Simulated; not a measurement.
Reaction (substitution at a C–N bond): `NC1O[SiH2][Se]1` + H–F → `FC1O[SiH2][Se]1` + NH₃

Isolated molecules relaxed with PBE0-D4/def2-TZVP; ΔE leaves out vibrations. CCSD(T)/CBS adds triple-zeta CCSD(T) − MP2 to the extrapolated MP2 energy (def2 sets, frozen cores). This one scheme is used for every species. DFT in def2-TZVPP. B3LYP here is the variant with VWN-RPA as its local correlation; programs differ in this. For Se outer-core shells are correlated without core-valence functions, which leaves a few kJ/mol of doubt a bond. Scalar relativity is left out up to krypton. One conformer a species, not always the lowest.

| level | ΔE (kJ/mol) | difference from CCSD(T)/CBS |
| --- | --- | --- |
| B3LYP-D4 | 11.4 | -9.1 |
| ωB97X-V | 8.6 | -11.9 |
| ωB97M-V | 10.0 | -10.5 |
| B2PLYP | 11.2 | -9.3 |
| PBE | 7.4 | -13.1 |
| r2SCAN | 5.6 | -14.9 |
| PBE0 | 11.0 | -9.5 |
| HF/def2-TZVPP | 1.7 | -18.8 |
| MP2/def2-TZVPP | 26.6 | 6.1 |
| SCS-MP2/def2-TZVPP | 19.8 | -0.7 |
| CCSD/def2-TZVPP | 16.3 | -4.2 |
| MP2/def2-QZVPP | 28.0 | 7.5 |
| SCS-MP2/def2-QZVPP | 21.3 | 0.8 |
| HF/CBS(def2) | 1.3 | -19.2 |
| MP2/CBS(def2) | 29.2 | 8.7 |
| CCSD/CBS(def2) | 18.9 | -1.6 |
| CCSD(T)/CBS | 20.5 | 0 |

Largest T1 diagnostic among the species: 0.012.

From PBE to PBE0 (25 % exact exchange), in def2-TZVPP and without D4, ΔE moves by +3.7 kJ/mol. The D4 term adds +7.5 kJ/mol with B3LYP and +4.0 kJ/mol with PBE0; it sums over pairs of atoms, weighted by their polarisabilities, and B3LYP, whose exchange is more repulsive, gets the larger term. In def2-TZVPP, CCSD(T) changes the Hartree–Fock value by +16.2 kJ/mol (the triples alone add +1.6 kJ/mol) and MP2 changes it by +24.9 kJ/mol.

CCSD(T)/CBS has its own doubt, a few kJ/mol and more with outer-core shells, so smaller differences from it don't rank the levels.

Wall-clock times of runs on species here (2 to 10 atoms): B97M-V/def2-TZVPP single point (3 runs), 0.45 to 4.3 s each; wB97X-V/def2-TZVPP single point (4 runs), 0.4 to 8 s each; PBE0-D4/def2-TZVP vibrational analysis (3 runs), 1.2 s to 1.8 min each; CCSD(T)/def2-TZVPP single point (4 runs), 0.25 s to 3.6 min each. They ran on 2 to 4 threads of AMD EPYC 7R13 or Arm Neoverse V2 (where recorded). Some hosts were shared, so the times are rough. The program was a development build.
